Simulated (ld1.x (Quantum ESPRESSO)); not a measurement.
# praseodymium (Pr): RRKJ pseudisation with PBEsol, fully relativistic reference atom.

Pr (Z = 59), norm-conserving RRKJ (Kleinman–Bylander form), made with ld1.x (Quantum ESPRESSO) 7.5 (PBEsol, fully relativistic). Core [Kr] 4d10, reference 4f3 5s2 5p6 5d0 6s1 6p0 (charge +1). Waves: 5p (bound): rc 1.55 bohr; 5d (bound, empty): rc 3.15 bohr; 4f (bound): rc 1.70 bohr; 5s (bound): rc 1.40 bohr. Local part: the s channel. Core correction: a·sin(br)/r model core, default radius (core density twice the valence density).

Open shells are filled in proportion to 2j + 1 (rel_dist='average').

Occupied shells without a wave of their own: 6s. They enter only through the test configuration that unscreens the potential, and ld1.x also counts them in the model core charge.

Task: Does this generation succeed?

Result: No. ld1.x (Quantum ESPRESSO) 7.5 stopped with "compute_phi: phi has nodes before r_c": the RRKJ expansion in Bessel functions gave a pseudo-wave with a node inside its radius. Before that it printed "This function has    1 nodes for 0 < r <    1.564".

Time and hardware: the run behind this lasted 0.3 s of wall time on one thread (processor not recorded).
